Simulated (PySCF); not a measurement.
PySCF was given this input, for a C5H7O radical with one C–H bond (C5–H12) stretched to twice its length:
```python
from pyscf import gto, scf, dft

mol = gto.M(
    atom='''
C     2.75650541    0.36087670    0.56554134
C     1.37072756    0.06806774    0.28330247
C     0.18743720    0.54972892    0.02994208
C    -1.00731580   -0.29866867   -0.20415839
C    -2.26453742    0.49508700   -0.47651472
O    -0.99012776   -1.50544505   -0.18209384
H     3.02975488   -0.05410036    1.53641344
H     3.39217292   -0.10270150   -0.18982773
H     2.96063703    1.44010429    0.57779867
H    -0.01644073    1.62528458   -0.02994801
H    -2.12050728    1.11987264   -1.35609277
H    -2.69560894    1.79004552    1.21951766
H    -3.10142323   -0.17801558   -0.64177122
''',
    basis='3-21g',
    spin=1,
    verbose=4,
)

mf = dft.UKS(mol)
mf.xc = 'b3lyp'
mf.kernel()
```

Question: What does this run give for the Mulliken (on the basis functions themselves) charges in atom order, number of basis functions?

Answer: 
| Quantity | Value |
|---|---|
| Mulliken (on the basis functions themselves) charges in atom order | C1 -0.68, C2 0.22, C3 -0.40, C4 0.39, C5 -0.39, O6 -0.43, H7 0.24, H8 0.24, H9 0.22, H10 0.20, H11 0.22, H12 -0.03, H13 0.22 |
| number of basis functions | 68 |

These values belong to the state on which the SCF converged, which isn't shown to be the lowest.
